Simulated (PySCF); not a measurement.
A PySCF script (with the pyscf-properties extension) for the NMR shieldings of `InChI=1S/C5H9BGeS/c6-2-5-1-4(7)3-8-5/h1,3H,2,6H2,7H3`, on a GFN2-xTB geometry:

```python
import basis_set_exchange as bse
import numpy as np
from pyscf import gto, dft
from pyscf.prop import nmr

atoms = """
B    -2.743111    0.124117    0.631159
C    -2.324939   -0.325048   -0.814394
C    -0.926807   -0.514724   -0.320065
C     0.073078    0.411618   -0.230693
C     1.274762   -0.089570    0.325513
Ge    2.881237    0.965925    0.579509
C     1.157546   -1.404073    0.664282
S    -0.395729   -2.045374    0.312981
H    -2.664303    1.250393    0.933750
H    -3.061937   -0.681058    1.417214
H    -2.348336    0.426342   -1.600004
H    -2.734992   -1.259148   -1.188217
H    -0.037514    1.428650   -0.568979
H     3.316728    1.583699   -0.709357
H     3.981227    0.101797    1.096568
H     2.643095    2.076893    1.549869
H     1.902995   -2.038408    1.104233
"""
names = dict.fromkeys(["B", "C", "Ge", "S", "H"], "pcSseg-1")
basis = {el: gto.basis.parse(bse.get_basis(n, elements=[el], fmt="nwchem")) for el, n in names.items()}
mol = gto.M(atom=atoms, basis=basis, charge=0, verbose=0)
mf = dft.RKS(mol, xc="PBE0")
mf.grids.level = 2
mf.grids.alignment = dft.numint.BLKSIZE   # the property module wants whole blocks of grid points
mf.conv_tol = 1e-9
mf.kernel()

calc = nmr.RKS(mf)   # GIAO
C = mf.mo_coeff
Co = C[:, mf.mo_occ > 0]
resp = mf.gen_response(singlet=True, hermi=2)
def vind(x):   # induced exchange potential for any number of trial vectors
    d = np.einsum("pi,xij,qj->xpq", C, 2 * x.reshape(-1, C.shape[1], Co.shape[1]), Co, optimize=True)
    return np.einsum("xpq,pi,qj->xij", resp(d - d.transpose(0, 2, 1)), C, Co, optimize=True).ravel()
mo1, _ = nmr.rhf.solve_mo1(calc, with_cphf=vind)
sigma = calc.kernel(mo1)
for i, s in enumerate(sigma):   # ppm
    w = np.linalg.eigvalsh((s + s.T) / 2)
    print("%2d %-2s iso %8.1f  s11 %8.1f  s22 %8.1f  s33 %8.1f" % (i, mol.atom_pure_symbol(i), w.mean(), *w))
```

Question: Give the expected output.

Answer: 
```
 0 B  iso     56.6  s11     16.6  s22     21.9  s33    131.2
 1 C  iso    153.9  s11    120.2  s22    153.1  s33    188.5
 2 C  iso     57.3  s11    -19.0  s22     67.2  s33    123.8
 3 C  iso     39.5  s11    -52.1  s22     37.6  s33    133.0
 4 C  iso     52.5  s11    -17.3  s22     20.2  s33    154.5
 5 Ge iso   1580.0  s11   1499.5  s22   1557.9  s33   1682.7
 6 C  iso     39.1  s11    -52.0  s22     39.6  s33    129.6
 7 S  iso    211.9  s11     46.0  s22    238.6  s33    351.0
 8 H  iso     26.3  s11     22.7  s22     25.1  s33     31.3
 9 H  iso     26.4  s11     22.6  s22     24.9  s33     31.6
10 H  iso     28.4  s11     23.5  s22     26.8  s33     34.8
11 H  iso     28.4  s11     23.1  s22     27.4  s33     34.6
12 H  iso     24.5  s11     20.5  s22     23.5  s33     29.5
13 H  iso     27.5  s11     20.6  s22     22.8  s33     39.1
14 H  iso     27.7  s11     20.3  s22     23.6  s33     39.3
15 H  iso     27.5  s11     20.6  s22     22.7  s33     39.1
16 H  iso     24.2  s11     20.4  s22     24.8  s33     27.4
```

These numbers come from an equivalent density-fitted implementation of the same equations, which agrees with the script to about 0.01 ppm for H and up to a few tenths of a ppm for heavy atoms, so last digits may differ.

Relativistic effects, spin–orbit coupling among them, are left out; they matter for Ge and for the light atoms bonded to it.

Size and cost of the density-fitted run: 212 basis functions, 35 s wall time on 1 thread of an Intel Xeon 6975P-C, shared host; peak memory 0.91 GiB.
